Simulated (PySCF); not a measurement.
The numbers are results of PBE-D3(BJ)/def2-TZVP // r2SCAN-D4/def2-TZVP (PySCF), not measurements. Gas-phase values, no solvent. One relaxed conformer stands for a flexible species; it need not be the lowest. Excitations are Tamm–Dancoff values on a coarser integration grid. The basis has no diffuse functions, so Rydberg states are missing or too high.

Reference species (SMILES): `[H]/N=C\B=N` (neutral, multiplicity 1).

```yaml
brightest of the four lowest singlets (TDA): 5.37 eV
S1 oscillator strength: 0.001
HOMO: -6.41 eV
S1 excitation (TDA): 4.17 eV
```

Changed species: `N#CBN`.

Task: Predict the effect on the brightest of the four lowest singlets (TDA), S1 oscillator strength, HOMO and S1 excitation (TDA).

Result: the brightest of the four lowest singlets (TDA) rises by 1.25 eV, to 6.62 eV; the S1 oscillator strength hardly moves; the HOMO falls by 1.45 eV, to -7.86 eV; the S1 excitation (TDA) increases by 1.62 eV, to 5.79 eV.
